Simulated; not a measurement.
Input file:

```yaml
crystal:
  periodic: [false, false, false]
  atoms:
    - { symbol: B, position_ang: [0.0, 0.0, 0.0] }
    - { symbol: H, position_ang: [0.0, 0.0, 1.54] }
    - { symbol: F, position_ang: [1.1431, 0.0, -0.66] }
    - { symbol: F, position_ang: [-1.1431, 0.0, -0.66] }
    - { symbol: S, position_ang: [0.0915, -2.0763, 0.6906] }
    - { symbol: H, position_ang: [-0.666, -2.8867, -0.1635] }
    - { symbol: H, position_ang: [0.0385, -0.8742, 1.6662] }
basis:
  gaussian: { orbitals: "6-31G*" }
hamiltonian:
  xc: b3lyp
  dispersion: d4
relax:
  f_tol: 0.15
  max_steps: 25
  restrain:
    - { distance: [0, 4], at: 1.89, k: 30.0 }
    - { distance: [6, 1], at: 0.66, k: 30.0 }
    - { distance: [0, 1], at: 2.39, k: 30.0 }
    - { distance: [6, 4], at: 2.6, k: 30.0 }
```

Run as:

```bash
$ dft run input.yaml --threads 1 --pin off --max-ram 2048MiB --backend cpu --events-out ev --progress --plain --runs-dir out
```

Hardware: 1 thread of Arm Neoverse V1, with other jobs on the host.

Question: Roughly how long does this run take, and how much memory?

Answer: 24 s, with a peak of 0.14 GiB, for 8 ionic steps.
